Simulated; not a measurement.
The numbers below are computed, except where a source is named.
Coulomb parameter of the 5f shell of the mendelevium ion Md3+ in the model configuration [Rn] 5f11 7s1, as a second difference U = [E(n + 1) + E(n - 1) - 2 E(n)] / (1)^2 with all orbitals relaxed. "Bare": the charge of the atom changes with n. "Screened": the 7s shell takes up the change at fixed total charge, which measures U(5f,5f) + U(7s,7s) - 2 U(5f,7s). Level of theory: Dirac Kohn-Sham, LDA (Slater exchange, Perdew-Wang correlation), spin-unpolarised, spherical densities, finite nucleus; open shells are shared between the two j in proportion to 2j + 1; Fermi nuclear charge, rms radius 5.89 fm (estimated from 0.836 A^(1/3) + 0.57 fm) (a radial shooting solver on a logarithmic mesh with Libxc functionals).

start: configuration [Rn] 5f11 7s1; E - E(n) (eV) 0.000
bare +1: configuration [Rn] 5f12 7s1; E - E(n) (eV) -34.542
bare -1: configuration [Rn] 5f10 7s1; E - E(n) (eV) 51.289
screened +1: configuration [Rn] 5f12; E - E(n) (eV) -12.973
screened -1: configuration [Rn] 5f10 7s2; E - E(n) (eV) 18.027

U(bare) = 16.748 eV, U(screened by 7s) = 5.054 eV.

Timing: 5 timed runs behind this took 0.25 to 0.26 s of wall time each (median 0.25 s), on one thread (processor not recorded).
